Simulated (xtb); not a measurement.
xtb input (GFN2-xTB) for HgI2 run as a triplet (`--uhf 2`), not in its ground state, which is a linear closed-shell singlet:

```bash
xtb mol.xyz --gfn 2 --ohess tight --chrg 0 --uhf 2
```
mol.xyz:
```
3

Hg     0.00608088     0.00834556    -0.02079999
I     -0.27176850     2.02639553    -1.60565032
I      0.26118476    -2.01970603     1.63876272
```

Output:

```
-----------------------------------------------------------
     |                   =====================                   |
     |                           x T B                           |
     |                   =====================                   |
     |                         S. Grimme                         |
     |          Mulliken Center for Theoretical Chemistry        |
     |                    University of Bonn                     |
      -----------------------------------------------------------

   xtb is free software: you can redistribute it and/or modify it under
   the terms of the GNU Lesser General Public License as published by
   the Free Software Foundation, either version 3 of the License, or
   (at your option) any later version.

   xtb is distributed in the hope that it will be useful,
   but WITHOUT ANY WARRANTY; without even the implied warranty of
   MERCHANTABILITY or FITNESS FOR A PARTICULAR PURPOSE.  See the
   GNU Lesser General Public License for more details.

   Cite this work as:
   * C. Bannwarth, E. Caldeweyher, S. Ehlert, A. Hansen, P. Pracht,
     J. Seibert, S. Spicher, S. Grimme, WIREs Comput. Mol. Sci., 2020, 11,
     e01493. DOI: 10.1002/wcms.1493

   for GFN2-xTB:
   * C. Bannwarth, S. Ehlert and S. Grimme., J. Chem. Theory Comput., 2019,
     15, 1652-1671. DOI: 10.1021/acs.jctc.8b01176
   for GFN1-xTB:
   * S. Grimme, C. Bannwarth, P. Shushkov, J. Chem. Theory Comput., 2017,
     13, 1989-2009. DOI: 10.1021/acs.jctc.7b00118
   for GFN0-xTB:
   * P. Pracht, E. Caldeweyher, S. Ehlert, S. Grimme, ChemRxiv, 2019, preprint.
     DOI: 10.26434/chemrxiv.8326202.v1
   for GFN-FF:
   * S. Spicher and S. Grimme, Angew. Chem. Int. Ed., 2020, 59, 15665-15673.
     DOI: 10.1002/anie.202004239

   for ALPB and GBSA implicit solvation:
   * S. Ehlert, M. Stahn, S. Spicher, S. Grimme, J. Chem. Theory Comput.,
     2021, 17, 4250-4261. DOI: 10.1021/acs.jctc.1c00471

   for ddCOSMO and CPCM-X implicit solvation:
   * M. Stahn, S. Ehlert, S. Grimme, J. Phys. Chem. A,
     2023, XX, XXXX-XXXX. DOI: 10.1021/acs.jpca.3c04382

   for DFT-D4:
   * E. Caldeweyher, C. Bannwarth and S. Grimme, J. Chem. Phys., 2017,
     147, 034112. DOI: 10.1063/1.4993215
   * E. Caldeweyher, S. Ehlert, A. Hansen, H. Neugebauer, S. Spicher,
     C. Bannwarth and S. Grimme, J. Chem. Phys., 2019, 150, 154122.
     DOI: 10.1063/1.5090222
   * E. Caldeweyher, J.-M. Mewes, S. Ehlert and S. Grimme, Phys. Chem. Chem. Phys.
     2020, 22, 8499-8512. DOI: 10.1039/D0CP00502A

   for sTDA-xTB:
   * S. Grimme and C. Bannwarth, J. Chem. Phys., 2016, 145, 054103.
     DOI: 10.1063/1.4959605

   in the mass-spec context:
   * V. Asgeirsson, C. Bauer and S. Grimme, Chem. Sci., 2017, 8, 4879.
[...]
     2  53 I    1.210 --     3 I    0.683     1 Hg   0.526
     3  53 I    1.210 --     2 I    0.683     1 Hg   0.526
 ---------------------------------------------------------------------------

Topologies differ in total number of bonds
Writing topology from bond orders to xtbtopo.mol

molecular dipole:
                 x           y           z       tot (Debye)
 q only:        0.195      -0.212      -0.292
   full:        0.614      -0.669      -0.920       3.286
molecular quadrupole (traceless):
                xx          xy          yy          xz          yz          zz
 q only:        0.317      -0.150      -0.416      -0.428       1.012       0.098
  q+dip:        2.418       0.428      -2.070      -0.698       3.952      -0.348
   full:        2.109       0.542      -1.688      -0.334       3.037      -0.421

           -------------------------------------------------
          |                Geometry Summary                 |
           -------------------------------------------------

      molecular mass/u    :      454.4081108
   center of mass at/Å    :        0.1353729      -0.1441616      -0.2011835
  moments of inertia/u·Å² :        0.7654765E+03   0.7968025E+03   0.1562279E+04
rotational constants/cm⁻¹ :        0.2202240E-01   0.2115660E-01   0.1079041E-01

           -------------------------------------------------
          |               Frequency Printout                |
           -------------------------------------------------
 projected vibrational frequencies (cm⁻¹)
eigval :       -0.00    -0.00    -0.00     0.00     0.00     0.00
eigval :       60.61    70.74    92.52
 reduced masses (amu)
   1:132.49   2:155.83   3:152.12   4:163.13   5:160.18   6:157.43   7:154.64   8:147.07
   9:140.33
 IR intensities (km·mol⁻¹)
   1:  0.07   2:  0.10   3:  0.23   4:  0.15   5:  0.14   6:  0.16   7:  0.02   8:  0.85
   9:  0.33
 Raman intensities (Ä⁴*amu⁻¹)
   1:  0.00   2:  0.00   3:  0.00   4:  0.00   5:  0.00   6:  0.00   7:  0.00   8:  0.00
   9:  0.00
 output can be read by thermo (or use thermo option).
 writing <g98.out> molden fake output.
 recommended (thermochemical) frequency scaling factor: 1.0
           -------------------------------------------------
          |             Thermodynamic Functions             |
           -------------------------------------------------

c2v symmetry found (for desy threshold:  0.10E+00) used in thermo

          ...................................................
          :                      SETUP                      :
          :.................................................:
          :  # frequencies                           3      :
          :  # imaginary freq.                       0      :
          :  linear?                             false      :
          :  only rotor calc.                    false      :
          :  symmetry                              c2v      :
          :  rotational number                       2      :
          :  scaling factor                  1.0000000      :
          :  rotor cutoff                   50.0000000 cm⁻¹ :
          :  imag. cutoff                  -20.0000000 cm⁻¹ :
          :.................................................:

    mode    ω/cm⁻¹     T·S(HO)/kcal·mol⁻¹    T·S(FR)/kcal·mol⁻¹   T·S(vib)
Note: The following floating-point exceptions are signalling: IEEE_DENORMAL
normal termination of xtb
   ------------------------------------------------------------------------
       1     60.61    -1.32292 ( 68.35%)    -0.99944 ( 31.65%)    -1.22055
       2     70.74    -1.23215 ( 80.03%)    -0.95369 ( 19.97%)    -1.17653
       3     92.52    -1.07514 ( 92.14%)    -0.87419 (  7.86%)    -1.05934
   ------------------------------------------------------------------------

   temp. (K)  partition function   enthalpy   heat capacity  entropy
                                   cal/mol     cal/K/mol   cal/K/mol   J/K/mol
 298.15  VIB   37.9                 1477.220      5.316     11.593
         ROT  0.118E+07              888.752      2.981     30.763
         INT  0.446E+08             2365.972      8.297     42.356
         TR   0.937E+28             1481.254      4.968     44.210
         TOT                        3847.2261    13.2647    86.5668   362.1954

       T/K    H(0)-H(T)+PV         H(T)/Eh          T*S/Eh         G(T)/Eh
   ------------------------------------------------------------------------
    298.15    0.613095E-02    0.664097E-02    0.411307E-01   -0.344897E-01
   ------------------------------------------------------------------------

         :::::::::::::::::::::::::::::::::::::::::::::::::::::
         ::                  THERMODYNAMIC                  ::
         :::::::::::::::::::::::::::::::::::::::::::::::::::::
         :: total free energy          -8.481069719398 Eh   ::
         ::.................................................::
         :: total energy               -8.446580023742 Eh   ::
         :: zero point energy           0.000510027283 Eh   ::
         :: G(RRHO) w/o ZPVE           -0.034999722939 Eh   ::
         :: G(RRHO) contrib.           -0.034489695656 Eh   ::
         :::::::::::::::::::::::::::::::::::::::::::::::::::::

optimized geometry written to: xtbopt.xyz

           -------------------------------------------------
          | TOTAL ENERGY               -8.446580023742 Eh   |
          | TOTAL ENTHALPY             -8.439939051419 Eh   |
          | TOTAL FREE ENERGY          -8.481069719398 Eh   |
          | GRADIENT NORM               0.000048610212 Eh/α |
          | HOMO-LUMO GAP               7.937647534086 eV   |
           -------------------------------------------------

------------------------------------------------------------------------
------------------------------------------------------------------------
 total:
 SCF:
 ANC optimizer:
 analytical hessian:
```

In the triplet state the near-linear start rearranged to a C2v triangle with I–I bonding (bond orders 0.683 for I–I and 0.526 for each Hg–I). The dipole, frequencies and thermochemistry above belong to this structure, not to ground-state HgI2.
